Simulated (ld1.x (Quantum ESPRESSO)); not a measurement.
**Pseudopotential generation for beryllium (Be): PAW, PBE, scalar-relativistic.**

ld1.x (Quantum ESPRESSO) 7.5 was run on this input:

```
&input
   title='Be', zed=4., rel=1, dft='PBE', iswitch=3,
   config='[He] 2s1 2p0 3d-2',
   nld=3, rlderiv=3.75, eminld=-3.0, emaxld=5.0, deld=0.02
 /
 &inputp
   pseudotype=3, lpaw=.true., tm=.true., lloc=-1, rcloc=1.65,
   nlcc=.false.,
   which_augfun='GAUSS', rmatch_augfun=1.25,
   file_pseudopw='Be.UPF', file_wfcaegen='ae.wfc', file_wfcncgen='nc.wfc', file_beta='beta', file_chi='chi', file_wfcusgen='us.wfc'
 /
6
2S  1  0   1.00   0.00  1.55  1.65  0.0
2S  1  0   0.00  -0.65  1.55  1.65  0.0
2P  2  1   0.00   0.00  3.15  3.45  0.0
2P  2  1   0.00   2.75  3.15  3.45  0.0
3D  3  2  -2.00   0.30  2.05  2.80  0.0
3D  3  2  -2.00   2.15  2.05  2.80  0.0
 &test
   configts(1)='2s1 2p0'
 /
```

Command:

```bash
ld1.x < Be.in > Be.out
```

Resulting log (shortened: banner, matrices, multipoles, cross overlaps and the repeated all-electron block are left out):

```
[... start of the log left out ...]
     s(1S/1S) =  1.000000  <r> =   0.4198  <r2> =    0.2403  r(max) =   0.2661
     s(2S/2S) =  1.000000  <r> =   2.2895  <r2> =    6.1753  r(max) =   1.8940
     s(2P/2P) =  1.000000  <r> =   2.3939  <r2> =    7.0048  r(max) =   1.8940

     ------------------------ End of All-electron run ------------------------

     --------------------- Generating PAW atomic setup --------------------

      Generating local potential from pseudized AE potential:
      Matching radius rcloc =   1.6500

      Local pseudo, rcloc= 1.630 Estimated cut-off energy=     8.38 Ry

      Computing core charge for PAW:

       r > 1.01 : true rho core
       r < 1.01 : rho core = a sin(br)/r    a=   0.66  b=   2.66

      Integrated core pseudo-charge :   0.32
      Wfc-us  2S rcutus= 1.630  Estimated cut-off energy=    16.09 Ry
      Wfc-us  2S rcutus= 1.630  Estimated cut-off energy=    16.61 Ry
      Wfc-us  2P rcutus= 3.451  Estimated cut-off energy=     6.80 Ry
      Wfc-us  2P rcutus= 3.451  Estimated cut-off energy=    11.47 Ry
      Wfc-us  3D rcutus= 2.826  Estimated cut-off energy=    13.80 Ry
      Wfc-us  3D rcutus= 2.826  Estimated cut-off energy=    21.10 Ry

     Required augmentation: GAUSS   radius:    1.250000
     Message from routine us2paw:
     GAUSS augmentation functions are ususally harder than BESSEL; use BESSEL instead unless you have discontinuity in local potential

 %%%%%%%%%%%%%%%%%%%%%%%%%%%%%%%%%%%%%%%%%%%%%%%%%%%%%%%%%%%%%%%%%%%%%%%%%%%%%%
     Error in routine new_paw_hamiltonian (1):
     negative rho
 %%%%%%%%%%%%%%%%%%%%%%%%%%%%%%%%%%%%%%%%%%%%%%%%%%%%%%%%%%%%%%%%%%%%%%%%%%%%%%

     stopping ...
```

The run stopped because the spherical valence density built from the smooth waves and the augmentation charge turned negative at some radius.

The run took about 0.09 s on one core of a shared server CPU.
